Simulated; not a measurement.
Values are calculated unless marked as measured or tabulated.
Pa9+, 82 electrons, occupied as [Hg] 6p2. Level of theory: scalar-relativistic Kohn-Sham, PBE, spin-polarised, spherical densities, finite nucleus; open shells are filled with parallel spins first (spin-orbit coupling, left out, can overturn this in heavy ions); Fermi nuclear charge, rms radius 5.6995 fm (a radial shooting solver on a logarithmic mesh with Libxc functionals).

Unscreened Slater integrals over Kohn-Sham orbitals (eV). They are taken over the spin-up orbitals. Empty in this configuration: 5f.

\begin{tabular}{lr}
integral & value \\ \hline
F0(6p,6p) & 15.413 \\
F2(6p,6p) & 8.5323 \\
F0(6p,6s) & 16.348 \\
G1(6p,6s) & 10.550 \\
F0(6p,5d) & 18.345 \\
F2(6p,5d) & 6.8102 \\
G1(6p,5d) & 2.1075 \\
G3(6p,5d) & 2.0627 \\
F0(6p,5p) & 18.814 \\
F2(6p,5p) & 6.0190 \\
G0(6p,5p) & 1.1074 \\
G2(6p,5p) & 1.5451 \\
F0(6p,5f) & 17.119 \\
F2(6p,5f) & 8.0365 \\
G2(6p,5f) & 5.0369 \\
G4(6p,5f) & 3.8863 \\
F0(6s,6s) & 17.600 \\
F0(6s,5d) & 20.397 \\
G2(6s,5d) & 3.7100 \\
F0(6s,5p) & 21.013 \\
G1(6s,5p) & 2.0090 \\
F0(6s,5f) & 18.712 \\
G3(6s,5f) & 6.0244 \\
F0(5d,5d) & 27.535 \\
F2(5d,5d) & 14.665 \\
F4(5d,5d) & 10.012 \\
F0(5d,5p) & 29.470 \\
F2(5d,5p) & 15.464 \\
G1(5d,5p) & 19.283 \\
G3(5d,5p) & 12.183 \\
F0(5d,5f) & 23.200 \\
F2(5d,5f) & 11.423 \\
F4(5d,5f) & 7.4575 \\
G1(5d,5f) & 13.680 \\
G3(5d,5f) & 8.5191 \\
G5(5d,5f) & 6.1034 \\
F0(5p,5p) & 32.015 \\
F2(5p,5p) & 17.309 \\
F0(5p,5f) & 24.235 \\
F2(5p,5f) & 10.967 \\
G2(5p,5f) & 8.8977 \\
G4(5p,5f) & 6.0779 \\
F0(5f,5f) & 20.536 \\
F2(5f,5f) & 10.655 \\
F4(5f,5f) & 7.0892 \\
F6(5f,5f) & 5.2495 \\
\end{tabular}

Derived for the open shells (J is the average intra-shell exchange parameter used in DFT+U). 6p: J = F2/5 = 1.706 eV.

The calculation behind this needed 0.32 s of wall time on one thread (processor not recorded).
